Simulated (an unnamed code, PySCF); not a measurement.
C$_{5}$H$_{13}$BO (SMILES CCCCBOC), singlet, at a GFN2-xTB geometry, with bond 12-8 at 1.4 times its length. Base run: CASSCF(6,5)/STO-3G (PySCF).

PySCF was given this input:
```python
from pyscf import gto, scf, mcscf
import numpy

mol = gto.Mole()
mol.atom = '''
    B     0.00545787   -0.77004757    1.23277003
    H    -0.98498080   -1.12221672    1.78197372
    O     1.16322366   -1.38818709    1.43566517
    C     1.35179927   -2.48210633    2.29525649
    H     0.41872283   -2.78084129    2.78173706
    H     1.74238384   -3.32113944    1.71447709
    H     2.08556864   -2.20800980    3.05710540
    C     0.00045606    0.47189654    0.23769048
    C    -1.17802559    0.46855968   -0.74237691
    C    -1.26831884    1.73640446   -1.59420044
    C    -0.11834163    1.87887765   -2.58439911
    H    -0.08237444    1.75742900    1.06689687
    H     0.93707526    0.51940917   -0.31732305
    H    -1.09616671   -0.39913409   -1.40088783
    H    -2.10572163    0.36261031   -0.17516182
    H    -2.20968580    1.71640284   -2.14970247
    H    -1.29160139    2.60954472   -0.93779620
    H    -0.06082955    1.00307391   -3.22747168
    H     0.83065759    1.98824471   -2.06644032
    H    -0.26520808    2.75586399   -3.21148531
'''
mol.basis = 'sto-3g'
mol.verbose = 3
mol.build()

mf = scf.RHF(mol)
mf.kernel()
mc = mcscf.CASSCF(mf, 5, 6)
mc.fix_spin_(ss=0.0)
mc.kernel()
occ = numpy.linalg.eigvalsh(mc.fcisolver.make_rdm1(mc.ci, mc.ncas, mc.nelecas))[::-1]
ss = mc.fcisolver.spin_square(mc.ci, mc.ncas, mc.nelecas)[0]
print('natural occupations', occ.round(4), ' <S^2>', round(ss, 4))
```

Programs used: unnamed code, PySCF; a row that names a program was run with it.

Variants of this job, named by their change:

```csv
change,ΔE vs base (kcal/mol),natural occupations,<S^2> of the state,outcome
base,0.000,2.00 1.98 1.91 0.09 0.02,0.00,converged
solver = newton,0.000,2.00 1.98 1.91 0.09 0.02,0.00,converged
orbitals = fixed (CASCI),[?],[?],0.00,converged
state_average = 2 states,[?],-,-,converged
"active space = 8 electrons, 7 orbitals",-,-,-,not converged
"active space = 6 electrons, 4 orbitals",7.43,2.00 2.00 1.91 0.09,0.00,converged
"active space = 6 electrons, 7 orbitals",[?],[?],0.00,converged
conv_tol = 1e-5,0.004,2.00 1.98 1.91 0.09 0.02,0.00,converged
"active space = 4 electrons, 3 orbitals",7.49,2.00 1.91 0.09,0.00,converged
code = unnamed,0.025,-,-,converged
"code = unnamed; correction = SC-NEVPT2, all electrons",-203.0,-,-,converged
```

Problem. Complete the blanks.

Solution. 
- orbitals = fixed (CASCI), ΔE vs base (kcal/mol): 17.80
- orbitals = fixed (CASCI), natural occupations: 2.00 2.00 1.95 0.05 0.00
- state_average = 2 states, ΔE vs base (kcal/mol): 5.00
- active space = 6 electrons, 7 orbitals, ΔE vs base (kcal/mol): -15.67
- active space = 6 electrons, 7 orbitals, natural occupations: 1.98 1.97 1.91 0.09 0.02 0.02 0.00

Active orbitals are taken around the Fermi level unless the row says otherwise; CASSCF can end in different local minima, and two programs can end on different orbitals. State-averaged rows give the lowest state.

The unnamed code warned in this series: other orbitals give a lower active-space energy.
